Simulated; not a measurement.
All-electron atom: the neptunium ion Np+ in [Rn] 5f4 6d1 7p1 (not the ground configuration).

All-electron calculation, Dirac Kohn-Sham, PBE, spin-unpolarised, spherical densities, finite nucleus; open shells are shared between the two j in proportion to 2j + 1; Fermi nuclear charge, rms radius 5.7436 fm. Program: a radial shooting solver on a logarithmic mesh with Libxc functionals.

Energy parts (hartree):
| part | energy |
|---|---|
| total | -28859.6011 |
| kinetic | 35496.4957 |
| electron-nucleus | -74589.7010 |
| Hartree | 10721.4676 |
| exchange-correlation | -487.8634 |

Orbitals (lengths in bohr, moments of r in powers of bohr; r(90%) holds 90 % of the orbital's charge):
orbital,occ.,eigenvalue (hartree),<r^2>,r(90%),small-component weight
1s1/2,2,-4363.714,0.0002542,0.0249,1.30e-01
2s1/2,2,-818.6473,0.003737,0.0881,3.08e-02
2p1/2,2,-790.5695,0.002565,0.0762,3.10e-02
2p3/2,4,-642.1537,0.003729,0.0899,2.61e-02
3s1/2,2,-207.6285,0.02417,0.214,1.06e-02
3p1/2,2,-194.6569,0.02167,0.206,1.06e-02
3p3/2,4,-160.3650,0.02778,0.232,9.13e-03
3d3/2,4,-139.5749,0.02081,0.207,9.02e-03
3d5/2,6,-132.6564,0.02244,0.214,8.66e-03
4s1/2,2,-53.47845,0.1119,0.451,3.86e-03
4p1/2,2,-47.57500,0.1113,0.453,3.76e-03
4p3/2,4,-38.58618,0.1386,0.504,3.21e-03
4d3/2,4,-29.12149,0.1377,0.512,3.00e-03
4d5/2,6,-27.47305,0.1463,0.527,2.86e-03
4f5/2,6,-15.02975,0.1392,0.534,2.52e-03
4f7/2,8,-14.59613,0.1434,0.542,2.47e-03
5s1/2,2,-12.17524,0.4780,0.923,1.25e-03
5p1/2,2,-9.85845,0.5179,0.966,1.16e-03
5p3/2,4,-7.70339,0.6449,1.08,9.67e-04
5d3/2,4,-4.29329,0.8138,1.23,7.72e-04
5d5/2,6,-3.97234,0.8685,1.27,7.29e-04
6s1/2,2,-2.09756,2.317,2.05,3.06e-04
6p1/2,2,-1.42298,2.899,2.31,2.44e-04
6p3/2,4,-1.06934,3.812,2.66,1.86e-04
5f5/2,1.71429,-0.44614,2.325,2.22,3.30e-04
5f7/2,2.28571,-0.41031,2.482,2.30,3.14e-04
6d3/2,0.4,-0.34179,8.959,4.25,7.98e-05
6d5/2,0.6,-0.31774,9.901,4.47,7.19e-05
7p1/2,0.333333,-0.25122,22.62,6.49,3.03e-05
7p3/2,0.666667,-0.21445,28.63,7.27,2.41e-05

The highest occupied level is 7p3/2 at -5.835 eV. Summed over all electrons, <r^2> = 89.39 bohr^2, which gives a Langevin (diamagnetic) susceptibility term of -70.8 x 10^-6 cm^3/mol. The electron density at the nucleus is 6.755e+06 e/bohr^3.

The calculation behind this took 0.29 s of wall time on one thread (processor not recorded).
